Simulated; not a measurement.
A nudged elastic band was laid between two geometries of CH6ClNOSi (11 atoms, charge 0, multiplicity 1).

Level of theory: RKS B3LYP-D4/cc-pVDZ.

```yaml
movable_images: 7
climbing_image: yes
spring: 5.0 eV/Å²
optimiser: quadratic models (default)
start_path: through a guess of the saddle point
force_threshold: 0.05 eV/Å
iteration_limit: 60
end_points: relaxed
```

Initial state:

```xyz
11
Properties=species:S:1:pos:R:3
N -1.399 -0.248 -0.484
Si 0.303 -0.085 -0.925
C 1.023 0.176 0.830
O 0.418 -0.672 1.721
Cl 0.600 2.004 1.219
H -1.894 0.625 -0.298
H -1.979 -0.831 -1.084
H 0.718 -1.410 -1.482
H 0.670 1.020 -1.857
H 2.109 0.146 0.977
H -0.505 -0.782 1.403
```

Final state:

```xyz
11
Properties=species:S:1:pos:R:3
N -1.217 -0.265 -0.279
Si 0.379 -0.012 -1.113
C 1.525 0.327 0.394
O 0.673 -0.663 1.414
Cl 0.817 2.020 0.942
H -1.751 0.593 -0.134
H -1.842 -0.965 -0.680
H 0.659 -1.329 -1.766
H 0.374 1.085 -2.121
H 0.760 -0.250 2.291
H -0.311 -0.597 1.074
```

Q: What changes between the two ends?

A: Bonds broken: C3–H10. Bonds formed: O4–H10.

Q: What energy profile does the band end with?

A: The forces met the threshold. The highest image is number 4 of 0 to 8, 3.57 eV above the first end and 0.44 eV above the last; the last end lies 3.13 eV above the first. Neighbouring images differ by up to 2.3 eV, so the band resolves the path poorly. A vibrational analysis at the climbing image gives one clearly imaginary mode, 1031i cm⁻¹: a first-order saddle point. The orbitals stay closed-shell, which can raise the energy where a bond breaks towards radicals; this wasn't checked here.

| image | path coordinate (Å) | energy (eV) | C3–H10 (Å) | O4–H10 (Å) |
| --- | --- | --- | --- | --- |
| 0 | 0.00 | 0.00 | 1.10 | 2.02 |
| 1 | 0.71 | 0.07 | 1.10 | 2.00 |
| 2 | 1.41 | 0.33 | 1.10 | 2.01 |
| 3 | 2.12 | 1.31 | 1.08 | 1.73 |
| 4 | 2.82 | 3.57 | 1.36 | 1.13 |
| 5 | 3.61 | 3.40 | 2.14 | 0.97 |
| 6 | 4.39 | 3.35 | 2.21 | 0.97 |
| 7 | 5.17 | 3.23 | 2.19 | 0.97 |
| 8 | 5.96 | 3.13 | 2.13 | 0.97 |

Q: What is the geometry of the highest image?

A: 
```xyz
11
Properties=species:S:1:pos:R:3:forces:R:3
N -1.541 -0.076 -0.759 -0.01 0.00 0.01
Si 0.184 -0.035 -1.023 0.02 0.02 0.02
C 1.135 0.565 0.520 -0.01 -0.02 -0.03
O 0.793 -1.025 1.654 -0.01 -0.01 0.00
Cl 0.317 1.926 1.295 -0.01 0.00 0.00
H -2.053 0.803 -0.769 0.00 0.00 0.00
H -2.067 -0.787 -1.260 0.00 0.00 0.00
H 0.633 -1.418 -1.347 0.00 0.00 0.00
H 0.646 0.920 -2.089 0.00 0.00 0.00
H 1.649 -0.344 1.386 0.01 0.01 0.00
H 0.369 -0.587 2.414 0.00 0.01 0.00
```

Run time: 6 min on 2 threads of Intel(R) Xeon(R) 6975P-C (Granite Rapids), with other jobs on the host, peak memory 0.29 GiB.
